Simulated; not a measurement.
Reactions of `NB(O)O[SiH3]`.

Calculated with an electronic-structure code (gas phase, PBE0-D4/def2-TZVP geometries, no zero-point term in ΔE). CCSD(T)/CBS adds triple-zeta CCSD(T) − MP2 to the extrapolated MP2 energy (def2 sets, frozen cores). This one scheme is used for every species. DFT in def2-TZVPP. B3LYP here is the variant with VWN-RPA as its local correlation; programs differ in this. Elements past krypton have def2 core potentials. For Br, Ga, In, Sc outer-core shells are correlated without core-valence functions, which leaves a few kJ/mol of doubt a bond. Scalar relativity is left out up to krypton. Each species was taken in one conformer, which may not be the lowest.

```
                                                                    reaction  CCSD(T)/CBS(def2) (kJ/mol)
                                 `NB(O)O[SiH3]` + NH₃ → `NB(N)O` + `O[SiH3]`                           ?
  `NB(O)O[SiH3]` + `[OH][Ga]([OH])[F]` → `[OH][Ga]([F])[O][SiH3]` + `NB(O)O`                          -7
           `NB(O)O[SiH3]` + `[SiH3]C1=CN1` → `[SiH3]C1=CN1[SiH3]` + `NB(O)O`                          65
                             `NB(O)O[SiH3]` + `C=N` → `C=NB(N)O` + `O[SiH3]`                          72
`NB(O)O[SiH3]` + `[CH3][In]([OH])[F]` → `[CH3][In]([F])[O][SiH3]` + `NB(O)O`                         -16
                              `NB(O)O[SiH3]` + CH₃OH → `COB(O)O[SiH3]` + NH₃                           ?
 `NB(O)O[SiH3]` + `[F][Sc]([Cl])[Cl]` → `NB(O)Cl` + `[F][Sc]([Cl])[O][SiH3]`                          35
     `NB(O)O[SiH3]` + `N=[C](O)[GaH2]` → `O/[C]([GaH2])=N/[SiH3]` + `NB(O)O`                          28
                                `NB(O)O[SiH3]` + HBr → `NB(Br)O[SiH3]` + H₂O                           ?
       `NB(O)O[SiH3]` + `C=C[Si](N)(O)F` → `C=C[Si](N)(F)O[SiH3]` + `NB(O)O`                         -13
```

Task: Fill in the missing values. (An estimate is asked.)

Result: The calculation gave: `NB(O)O[SiH3]` + NH₃ → `NB(N)O` + `O[SiH3]`: +44.2 kJ/mol; `NB(O)O[SiH3]` + CH₃OH → `COB(O)O[SiH3]` + NH₃: -25.8 kJ/mol; `NB(O)O[SiH3]` + HBr → `NB(Br)O[SiH3]` + H₂O: +23.7 kJ/mol.

Largest T1 diagnostic: 0.016, for `[CH3][In]([OH])[F]`.

Wall-clock times of runs on species here (2 to 15 atoms): PBE0-D4/def2-TZVPP single point (25 runs), 0.2 to 9.5 s each on 2 to 4 threads, plus one NVIDIA H100 GPU for 2 of the runs; PBE0-D4/def2-TZVP vibrational analysis (21 runs), 0.8 s to 3.8 min each on 2 to 4 threads, plus one NVIDIA H100 GPU for 2 of the runs. They ran on various AMD EPYC, Arm Neoverse and Intel Xeon processors (where recorded). Some hosts and some GPUs were shared with other jobs. The program was a development build.
